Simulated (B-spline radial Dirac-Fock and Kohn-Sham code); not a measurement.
Magnetic form factor of the 5f shell of Fm⁴⁺

System: the Fm⁴⁺ ion in the configuration 1s2 2s2 2p6 3s2 3p6 3d10 4s2 4p6 4d10 4f14 5s2 5p6 5d10 5f10 6s2 6p6.

Input of the calculation (task.json; shells as n, l, electrons):

```json
{"items": [{
  "Z": 100,
  "q": 4,
  "cfg": [[1, 0, 2], [2, 0, 2], [2, 1, 6], [3, 0, 2], [3, 1, 6], [3, 2, 10], [4, 0, 2], [4, 1, 6], [4, 2, 10], [4, 3, 14], [5, 0, 2], [5, 1, 6], [5, 2, 10], [5, 3, 10], [6, 0, 2], [6, 1, 6]],
  "A": 257,
  "rrms": 5.8852,
  "do": ["scatter"],
  "s": [0.0, 0.09, 0.12, 0.14, 0.18, 0.22, 0.27, 0.33, 0.41, 0.5, 0.62, 0.76, 0.94, 1.15, 1.42, 1.75, 2.16, 2.66, 3.27, 4.03, 4.97, 6.12, 7.55],
  "pz": [0, 0.1, 0.2, 0.3, 0.4, 0.5, 0.6, 0.8, 1.0, 1.2, 1.4, 1.6, 1.8, 2.0, 2.5, 3.0, 4.0, 5.0, 7.0, 10.0, 15.0, 20.0, 30.0, 40.0, 60.0, 100.0],
  "hv_scatter": [1000, 5000, 17479.3, 30000, 50000, 100000, 500000, 1000000]
}]}
```

Launch: `python xray_run.py task.json out`

Method: Dirac-Fock densities. Computed with a radial B-spline solver. ⟨j_K⟩ is the integral of the 5f radial density with the spherical Bessel function j_K(4πsr), s = sin θ/λ.

Hund's rules give S = 2, L = 6, J = 8 for 5f10, so g = 1.250, and the dipole approximation is F = ⟨j0⟩ + C₂⟨j2⟩ with C₂ = (2 − g)/g = 0.600.

| s (Å⁻¹) | ⟨j0⟩ | ⟨j2⟩ | ⟨j4⟩ | ⟨j6⟩ | F (dipole) |
| --- | --- | --- | --- | --- | --- |
| 0 | 1.0000 | 0.0000 | 0.0000 | 0.0000 | 1.0000 |
| 0.09 | 0.9298 | 0.0276 | 0.0004 | 0.0000 | 0.9464 |
| 0.12 | 0.8790 | 0.0469 | 0.0011 | 0.0000 | 0.9071 |
| 0.14 | 0.8393 | 0.0617 | 0.0019 | 0.0000 | 0.8763 |
| 0.18 | 0.7496 | 0.0935 | 0.0047 | 0.0002 | 0.8057 |
| 0.22 | 0.6515 | 0.1258 | 0.0094 | 0.0005 | 0.7270 |
| 0.27 | 0.5264 | 0.1625 | 0.0181 | 0.0015 | 0.6239 |
| 0.33 | 0.3847 | 0.1959 | 0.0321 | 0.0037 | 0.5023 |
| 0.41 | 0.2267 | 0.2180 | 0.0543 | 0.0092 | 0.3575 |
| 0.5 | 0.1005 | 0.2142 | 0.0789 | 0.0186 | 0.2290 |
| 0.62 | 0.0090 | 0.1775 | 0.1026 | 0.0344 | 0.1155 |
| 0.76 | -0.0230 | 0.1184 | 0.1118 | 0.0521 | 0.0480 |
| 0.94 | -0.0113 | 0.0526 | 0.0993 | 0.0667 | 0.0203 |
| 1.15 | 0.0146 | 0.0094 | 0.0684 | 0.0688 | 0.0202 |
| 1.42 | 0.0289 | -0.0048 | 0.0306 | 0.0549 | 0.0260 |

Radial moments of the shell: ⟨r²⟩ = 1.224, ⟨r⁴⟩ = 2.775, ⟨r⁶⟩ = 10.88 in powers of bohr.
